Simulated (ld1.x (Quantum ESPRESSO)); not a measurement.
# Which change was made? (Np, ultrasoft)

- Element: Np (Z = 93)
- Generator: ld1.x (Quantum ESPRESSO) 7.5
- Type: ultrasoft
- Functional: PBE
- Relativity: scalar-relativistic
- Frozen core: [Xe] 4f14 5d10
- Valence charge: 15
- Reference configuration: 5f5 6s2 6p6 6d0 7s2 7p0
- Partial waves: 6s (bound): rcut 1.85, rcutus 1.95 bohr; 7s (bound): rcut 1.85, rcutus 1.95 bohr; 6p (bound): rcut 2.55, rcutus 2.70 bohr; 7p (bound, empty): rcut 2.55, rcutus 2.70 bohr; 6d (bound, empty): rcut 3.15, rcutus 3.45 bohr; 6d channel at 3.25 Ry: rcut 3.15, rcutus 3.45 bohr; 5f (bound): rcut 1.15, rcutus 1.50 bohr; 5f channel at 0.4 Ry: rcut 1.15, rcutus 1.50 bohr
- Local potential: all-electron potential smoothed inside 1.15 bohr (lloc = -1)
- Core correction: Bessel-smoothed model core inside 1.25 bohr
- Augmentation charge: built from norm-conserving waves at rcut, not smoothed further

Cutoffs, loose and tight: the cutoffs (Ry, on a coarse ladder) from which the occupation-weighted sum of valence levels, in a spherical-Bessel basis at the reference potential, stays within 10 and 1 mRy of its value at 400 Ry. They do not see the model core or the augmentation charge, which bear on the density cutoff. Test errors are all-electron minus pseudo excitation energies from the reference, over the configurations 5f4 6s2 6p6 6d1 7s2 7p0; 5f4 6s2 6p6 6d1 7s1 7p0; 5f4 6s2 6p6 6d1 7s0 7p0; 5f4 6s2 6p6 6d2 7s0 7p0; 5f4 6s2 6p6 6d1.5 7s1.5 7p0; 5f4 6s2 6p6 6d1 7s0 7p1; 5f3 6s2 6p6 6d1 7s2 7p0; variants that change the core or the reference have their own tests.

The base gives: outcome: generated, overlap not positive; bound ghosts: not determined (overlap not positive); largest test error (meV): test run stopped at test 1 of 7 (negative rho).

Problem. After one change the result is: outcome: failed: chargeps: negative rho. Which change was it?
A. local potential all-electron potential smoothed inside 2.55 bohr (lloc = -1)
B. type TM; waves now 6p (bound): rc 2.70 bohr; 6d (bound): rc 3.45 bohr; 5f (bound): rc 1.50 bohr; 6s (bound): rc 1.95 bohr; local potential the s channel
C. all radii but the core radius scaled by about 1.21 (s 2.36, p 3.26, d 4.16, f 1.82 bohr, rcut 2.24/3.08/3.80/1.38); local potential all-electron potential smoothed inside 1.38 bohr (lloc = -1)

Solution. C. The others give: local potential all-electron potential smoothed inside 2.55 bohr (lloc = -1) → outcome: generated, misses its reference levels by 0.93 eV; bound ghosts: not determined; largest test error (meV): test run stopped at test 2 of 7 (negative rho), 1 before it not solved | type TM; waves now 6p (bound): rc 2.70 bohr; 6d (bound): rc 3.45 bohr; 5f (bound): rc 1.50 bohr; 6s (bound): rc 1.95 bohr; local potential the s channel → outcome: failed: run_pseudo: Errors in PS-KS equation.

Run times: 4 timed runs behind this (2 unconverged or failed) lasted 0.98 to 2.3 s of wall time each, on one thread (processor not recorded).
